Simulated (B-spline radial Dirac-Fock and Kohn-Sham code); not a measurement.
**Two-hole binding energies of Ac⁷⁹⁺**

System: the Ac⁷⁹⁺ ion, 1s2 2s2 2p6.

Calculated with an atomic code on a B-spline grid, using multi-electron Dirac-Fock with separately optimised hole states, Breit and Lamb-shift corrections added in first order. U is the two-hole binding energy less the two single-hole energies, the effective repulsion of the holes after relaxation. Each two-hole energy is an average over J within one jj subconfiguration.

```csv
holes,E(a) (eV),E(b) (eV),E(ab) (eV),U (eV)
1s⁻²,114911.5,114911.5,231879.1,2056.0
1s⁻¹ 2p1/2⁻¹,114911.5,26803.7,142441.2,726.0
1s⁻¹ 2p3/2⁻¹,114911.5,23478.9,138959.0,568.6
2s⁻²,27451.2,27451.2,55325.6,423.1
2s⁻¹ 2p1/2⁻¹,27451.2,26803.7,54671.1,416.3
2p1/2⁻²,26803.7,26803.7,54137.6,530.3
2s⁻¹ 2p3/2⁻¹,27451.2,23478.9,51311.6,381.5
2p1/2⁻¹ 2p3/2⁻¹,26803.7,23478.9,50729.1,446.6
2p3/2⁻²,23478.9,23478.9,?,?
```

Problem. Give the missing two-hole energy and U.

Solution. E(ab) = 47380.1 eV and U = 422.3 eV.
